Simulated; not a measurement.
Program: an electronic-structure code. Geometries: PBE0-D4/def2-TZVP. ΔE: electronic, gas phase. CBS: MP2 limit from def2 TZ/QZ plus the TZ coupled-cluster correction, frozen cores. This one scheme is used for every species. Functionals use def2-TZVPP. For Ge outer-core shells are correlated without core-valence functions, which leaves a few kJ/mol of doubt a bond. Scalar relativity is left out up to krypton. One conformer a species, not always the lowest.

Reaction (redistribution): `[OH][GeH2][CH2][SiH](O)F` + `BO` → `[BH2][GeH2][OH]` + `OC[SiH](O)F`

```
                   species  r2SCAN-D4 energy (Eh)
`[OH][GeH2][CH2][SiH](O)F`            -2659.24366
                      `BO`             -101.89121
         `[BH2][GeH2][OH]`            -2180.03462
             `OC[SiH](O)F`             -580.98883
```

**Question.** Work out ΔE.

**Answer.** ΔE = (-2180.03462) + (-580.98883) − (-2659.24366) − (-101.89121) = 0.11142 Eh = +69.9 kcal/mol. CCSD(T)/CBS gives +70.5 kcal/mol.

Largest T1 diagnostic among the species: 0.014.

The D4 term adds +2.0 kcal/mol with B3LYP and +1.1 kcal/mol with PBE0; it sums over pairs of atoms, weighted by their polarisabilities, and B3LYP, whose exchange is more repulsive, gets the larger term. In def2-TZVPP, CCSD(T) changes the Hartree–Fock value by +4.1 kcal/mol (the triples alone add +0.9 kcal/mol) and MP2 changes it by +7.5 kcal/mol.

B3LYP here is the variant with VWN-RPA as its local correlation; programs differ in this.

Wall-clock times of runs on species here (5 to 13 atoms): PBE0-D4/def2-TZVPP single point (4 runs), 0.65 to 3.3 s each on 2 to 4 threads, plus one NVIDIA H100 GPU for one of the runs; PBE0-D4/def2-TZVP vibrational analysis (3 runs), 13 to 91 s each on 2 to 4 threads. They ran on AMD EPYC 7R13 or Arm Neoverse V1 (where recorded). Some hosts and some GPUs were shared with other jobs. The program was a development build.
